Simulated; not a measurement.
Results of a calculation; reference values are marked as such.
Problem. These are the eigenvalues of the occupied orbitals of an atom or ion with whole-number occupations (eV). Level of theory: scalar-relativistic Kohn-Sham, r2SCAN, spin-polarised, spherical densities, finite nucleus; meta-GGA in the generalised Kohn-Sham scheme; Fermi nuclear charge, rms radius of each element as measured or else 0.836 A^(1/3) + 0.57 fm (a radial shooting solver on a logarithmic mesh with Libxc functionals).

| orbital | eigenvalue |
|---|---|
| 1s up | -183124.0 |
| 1s down | -183124.0 |
| 2s up | -37002.31 |
| 2s down | -37002.14 |
| 2p up | -28167.14 |
| 2p down | -28166.99 |
| 3s up | -9896.092 |
| 3s down | -9896.055 |
| 3p up | -7527.158 |
| 3p down | -7527.117 |
| 3d up | -6027.637 |
| 3d down | -6027.534 |
| 4s up | -2816.353 |
| 4s down | -2816.228 |
| 4p up | -2047.801 |
| 4p down | -2047.709 |
| 4d up | -1474.395 |
| 4d down | -1474.272 |
| 4f up | -934.5988 |
| 4f down | -934.4696 |
| 5s up | -728.8387 |
| 5s down | -728.4921 |
| 5p up | -476.6002 |
| 5p down | -476.3123 |
| 5d up | -269.5222 |
| 5d down | -269.2592 |
| 6s up | -142.3976 |
| 6s down | -141.4982 |
| 5f up | -79.0310 |
| 5f down | -78.5639 |
| 6p up | -76.7433 |
| 6p down | -74.7462 |
| 6d up | -27.3144 |
| 7s up | -27.2103 |
| 6d down | -24.2089 |

Which element is it, and in what charge state? The configuration may be excited. Open shells, if any, are filled with parallel spins first.

Solution. Z = 110, darmstadtium, charge +2: Ds2+ in [Rn] 5f14 6d7 7s1. The list shows which subshells hold electrons but not how many an open one holds; the 1s level, -6729.7 hartree, gives Z - s = 116.0 by -(Z - s)^2/2, which with screening and relativity narrows Z to a few neighbours, and the depths of the outer levels then fix element, charge and occupations together.

The run behind this took 0.46 s of wall time on one thread (processor not recorded).
